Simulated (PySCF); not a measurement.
H₃BF₃N, charge +1, doublet, at the geometry of the source list (a state made from the parent by changing its charge; the spin is typed, not shown lowest); PySCF with HF/def2-SVP.

Input for PySCF:
```python
from pyscf import gto, scf

mol = gto.M(
    atom='''
B    -0.104500    0.529800    0.669800
F     1.153000    0.886400    1.006100
F    -0.732100   -0.228200    1.593500
F    -0.854300    1.538300    0.177300
N     0.105400   -0.534300   -0.675500
H    -0.511300   -0.228500   -1.423200
H    -0.133000   -1.476200   -0.377300
H     1.076800   -0.487300   -0.970700
''',
    basis='def2-svp',
    charge=1,
    spin=1,
    verbose=5,
)

mf = scf.UHF(mol)
mf.kernel()
```

What does PySCF print? Leave out banner, timings and long lists.


```
PySCF version 2.14.0

[INPUT] verbose = 5
[INPUT] max_memory = 4000
[INPUT] num. atoms = 8
[INPUT] num. electrons = 41
[INPUT] charge = 1
[INPUT] spin (= nelec alpha-beta = 2S) = 1
[INPUT] symmetry False subgroup None
[INPUT] Mole.unit = angstrom
[INPUT] Symbol           X                Y                Z      unit          X                Y                Z       unit  Magmom
[...]
[INPUT] ---------------- BASIS SET ----------------
[INPUT] l, kappa, [nprim/nctr], expnt,             c_1 c_2 ...
[INPUT] H
[...]
                                1.9622572         0.13796524
                                0.44453796        0.47831935
[...]
[INPUT] F
[...]
                                435.4193912       -0.039904258866
                                98.843328866      -0.17912768038
                                27.485198001      -0.46758090825
                                8.5405498171      -0.4465313102
[...]
                                4.9872339257      -0.23754317067
                                1.3491613954      -0.51287353587
[...]
[INPUT] B
[...]
                                126.26464843      -0.041565520771
                                28.620600763      -0.18299816983
                                7.879372271       -0.46540391866
                                2.4088857172      -0.44173884791
[...]
                                1.2499157866      -0.19895775769
                                0.3387167635      -0.50850202618
[...]
[INPUT] N
[...]
                                257.64812677      -0.040221581118
                                58.458245853      -0.1793114499
                                16.198367905      -0.46376317823
                                5.0052600809      -0.44171422662
[...]
                                2.9257372874      -0.21807045028
                                0.79927750754     -0.51294466049
[...]
nuclear repulsion = 191.968887723758
number of shells = 39
number of NR pGTOs = 141
number of NR cGTOs = 85
basis = def2-svp
ecp = {}

******** <class 'pyscf.scf.uhf.UHF'> ********
method = UHF
initial guess = minao
damping factor = 0
level_shift factor = 0
DIIS = <class 'pyscf.scf.diis.CDIIS'>
diis_start_cycle = 1
diis_space = 8
diis_damp = 0
SCF conv_tol = 1e-09
SCF conv_tol_grad = None
SCF max_cycles = 50
direct_scf = True
direct_scf_tol = 1e-13
number electrons alpha = 21  beta = 20
Set gradient conv threshold to 3.16228e-05
E1 = -905.9605742666431  E2 = 334.504212303779  Ecoul = 376.05828079573587  Exc = -41.554068491956855
init E= -379.487474239106
cond(S) = 263.03489879715414

  alpha mo_energy =
[-26.47576878 -26.47499256 -26.47498227 -15.64385739  -7.68606958
  -1.95828913  -1.722921    -1.72289401  -1.44729333  -0.9228962
  -0.80271814  -0.80271514  -0.76681875  -0.70332509  -0.70331856
  -0.67288576  -0.67287851  -0.63219199  -0.58756334  -0.58753593
  -0.41925054   0.10407188   0.21175721   0.21426128   0.21427058
   0.29022283   0.29023066   0.35281704   0.41477015   0.53899123
   0.61327607   0.61332749   0.74005642   0.7400909    0.77475571
   1.0038212    1.00382343   1.04706061   1.21077561   1.21078313
   1.27610495   1.28784281   1.28784931   1.43376573   1.46830886
   1.46832539   1.5402166    1.54186061   1.54187045   1.63368723
   1.64625271   1.64628114   1.72003071   1.80180922   1.80182044
   1.81250936   1.99514501   1.99633044   1.99636915   2.18812441
   2.18813143   2.30636126   2.42727865   2.42733974   2.66504483
   3.05602316   3.05605066   3.27893104   3.29052641   3.31544308
   3.31544809   3.3198558    3.32503384   3.32504012   3.38228118
   3.54983994   3.54987133   3.615366     3.63003727   3.6300508
   3.92797284   3.92799581   4.12183144   4.12183981   4.12855808]
  beta  mo_energy =
[-26.47576878 -26.47499256 -26.47498227 -15.64385739  -7.68606958
  -1.95828913  -1.722921    -1.72289401  -1.44729333  -0.9228962
  -0.80271814  -0.80271514  -0.76681875  -0.70332509  -0.70331856
[...]
  beta  mo_energy =
[-26.51601258 -26.51601058 -26.515984   -16.04121453  -8.00492636
  -1.83097547  -1.77975718  -1.77972301  -1.54587514  -1.09039893
  -1.09037431  -1.03103194  -0.97492019  -0.97491311  -0.93417084
  -0.86954961  -0.86954203  -0.83666581  -0.82735029  -0.82732506
  -0.42426855  -0.10114289  -0.03048187  -0.03047131   0.10712294
   0.12600717   0.12601489   0.18175746   0.19188111   0.40000636
   0.40002233   0.45233749   0.4603893    0.46040277   0.51014567
   0.69829259   0.69829417   0.76104763   0.9457791    0.94579604
   1.02758277   1.14976699   1.14978759   1.24167643   1.26614609
   1.26616109   1.37793225   1.37795185   1.41706955   1.41708177
   1.42115639   1.43998387   1.4605475    1.60032521   1.67510606
   1.6751179    1.83909203   1.83912175   1.85167863   1.85168189
   1.86487846   1.95968602   2.08227017   2.0823276    2.32621064
   2.71117564   2.7112013    2.94962937   3.19149429   3.2028807
   3.20289445   3.22538711   3.22649383   3.22650724   3.26415595
   3.26417115   3.27335091   3.47154499   3.47157256   3.51335735
   3.81926665   3.81928829   4.00852992   4.00853247   4.02001787]
multiplicity <S^2> = 0.76919757  2S+1 = 2.0191063
E1 = -897.9751390162021  E2 = 327.3725385082586  Ecoul = 368.92111236846694  Exc = -41.548573860208364
cycle= 12 E= -378.633712784185  delta_E= -1.27e-10  |g|= 5.72e-06  |ddm|= 1.53e-05
  alpha mo_energy =
[-26.52347141 -26.52345934 -26.52344304 -16.07258721  -8.00121175
  -1.85145071  -1.80113728  -1.80110769  -1.64769147  -1.12154272
  -1.11526089  -1.11523746  -1.01971236  -0.98867471  -0.98866693
  -0.90026821  -0.8983811   -0.89837291  -0.86879759  -0.86878676
  -0.8440735   -0.11322495  -0.04132142  -0.0413101    0.10053389
   0.12207259   0.12208106   0.12230509   0.17933426   0.39422863
   0.39424483   0.44291304   0.45922607   0.45924065   0.48880415
   0.68469327   0.68469423   0.69038187   0.92442329   0.92443916
   0.99176686   1.14755391   1.14757386   1.22899113   1.26397451
   1.2639901    1.36034691   1.36036448   1.41063258   1.4106432
   1.41837732   1.42510082   1.45819601   1.57437811   1.66994164
   1.66995411   1.83305226   1.83308455   1.84744668   1.84745181
   1.85741222   1.95094292   2.06059332   2.06064909   2.28760391
   2.66952585   2.66955369   2.90656195   3.18269266   3.1875074
   3.18752192   3.21529717   3.21531048   3.2173846    3.24825676
   3.24826867   3.25615038   3.45619147   3.45622113   3.50407935
   3.81135206   3.81137363   4.00039303   4.00039799   4.00939375]
  beta  mo_energy =
[-26.51601345 -26.51600878 -26.51599025 -16.04121102  -8.0049259
  -1.83097622  -1.77975705  -1.77972493  -1.54587364  -1.09039744
  -1.09037277  -1.03103276  -0.97492083  -0.97491418  -0.93417097
  -0.86955092  -0.86954283  -0.83666672  -0.82734985  -0.82732645
  -0.42426795  -0.10114241  -0.03048126  -0.03047076   0.10712286
   0.12600722   0.12601493   0.18175789   0.19188142   0.40000655
   0.40002274   0.45233751   0.46038976   0.46040331   0.51014634
   0.69829376   0.69829538   0.76104886   0.9457796    0.94579665
   1.02758362   1.14976682   1.14978708   1.24167637   1.26614635
   1.26616133   1.37793209   1.37795205   1.41706923   1.41708125
   1.42115613   1.43998374   1.46054783   1.60032475   1.67510524
   1.67511755   1.8390919    1.83912214   1.85167908   1.85168187
   1.86487803   1.95968671   2.08227134   2.08232867   2.32621181
   2.71117717   2.71120281   2.94963082   3.19149354   3.20288126
   3.20289433   3.22538645   3.22649374   3.22650609   3.2641568
   3.26417157   3.2733503    3.47154431   3.47157214   3.51335667
   3.81926595   3.8192877    4.00852876   4.0085323    4.02001724]
multiplicity <S^2> = 0.76919749  2S+1 = 2.0191062
E1 = -897.9751439645279  E2 = 327.37254345655737  Ecoul = 368.92111881520503  Exc = -41.54857535864767
Extra cycle  E= -378.633712784212  delta_E= -2.69e-11  |g|= 3.58e-06  |ddm|= 6.3e-06
converged SCF energy = -378.633712784212  <S^2> = 0.76919749  2S+1 = 2.0191062
```
